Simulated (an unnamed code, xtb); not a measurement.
# CH3B2ClF+: which of two structures lies lower

Structure X is `FBC[B+]Cl`, a singlet and structure Y is a singlet given by its coordinates. Both are isolated ions in the gas phase, relaxed with B3LYP/6-31G*; the shapes shown needn't be the lowest conformers.

X (Å):

```xyz
8

C    -1.6708   -0.0237   -0.3378
B    -2.7636   -0.0806    0.8752
B    -0.3933    0.6170    0.0309
Cl    0.9777    1.3407    0.5148
F    -2.3930    0.3154    2.0687
H    -3.8578   -0.4829    0.6548
H    -1.4950   -1.0654   -0.6631
H    -2.1305    0.4899   -1.1998
```

Y (Å):

```xyz
8

C    -2.3061    0.5202    0.4288
B    -2.0854   -0.8691   -0.2406
B    -0.7925    0.8187    0.5523
Cl   -0.1966   -0.8888   -0.2745
F     0.0924    1.6457    0.9374
H    -2.8677    1.2378   -0.1915
H    -2.8470    0.4797    1.3885
H    -2.6611   -1.7981   -0.6789
```

Close contacts (Å): C1–B2 1.56, C1–B3 1.55, B2–Cl4 1.89, B3–Cl4 1.99, B3–F5 1.27, C1–H6 1.10, C1–H7 1.10, B2–H8 1.18.

**Question.** Estimate E(Y) − E(X) at the level CCSD(T)/def2-SVP + ΔMP2/def2-TZVPP.

**Answer.** Too close to call at this level: CCSD(T)/def2-SVP + ΔMP2/def2-TZVPP gives E(Y) − E(X) = +0.067 eV.

Level by level:

```
                             level      geometry  E(Y) − E(X) (eV)  departure from the last row (eV)  job, with rough time for the two
                          GFN2-xTB      GFN2-xTB              +0.335                            +0.268                      optimisation
                         HF/STO-3G      GFN2-xTB              −0.788                            −0.855               single point, 2.1 s
                r2SCAN-D4/def2-SVP      GFN2-xTB              +0.123                            +0.056                single point, 14 s
                      B3LYP/6-31G*  B3LYP/6-31G*              +0.106                            +0.039             optimisation, 5.2 min
                       HF/def2-SVP  B3LYP/6-31G*              +0.253                            +0.186           part of the CCSD(T) run
                      MP2/def2-SVP  B3LYP/6-31G*              +0.124                            +0.057           part of the CCSD(T) run
                  CCSD(T)/def2-SVP  B3LYP/6-31G*              +0.152                            +0.085                      single point
CCSD(T)/def2-SVP + ΔMP2/def2-TZVPP  B3LYP/6-31G*              +0.067                                                  single point, 62 s
```

HF/STO-3G puts the two in the other order. The largest departure from CCSD(T)/def2-SVP + ΔMP2/def2-TZVPP is that of HF/STO-3G, 0.855 eV. The last row adds to CCSD(T) the change of the MP2 difference between the two basis sets, here −0.085 eV.

With harmonic frequencies from B3LYP/6-31G* (ideal gas, rigid rotor, one conformer each, 298.15 K, 1 atm): on the last row, ΔE + ΔZPE = +0.070 eV. A mode under 50 cm⁻¹ makes harmonic enthalpies and free energies unreliable, so none is given.

The correlated steps freeze 9 core orbitals. Run with the unnamed code, xtb 6.7.1; the last row on 1 thread of AMD EPYC (Zen 3) on a shared host.
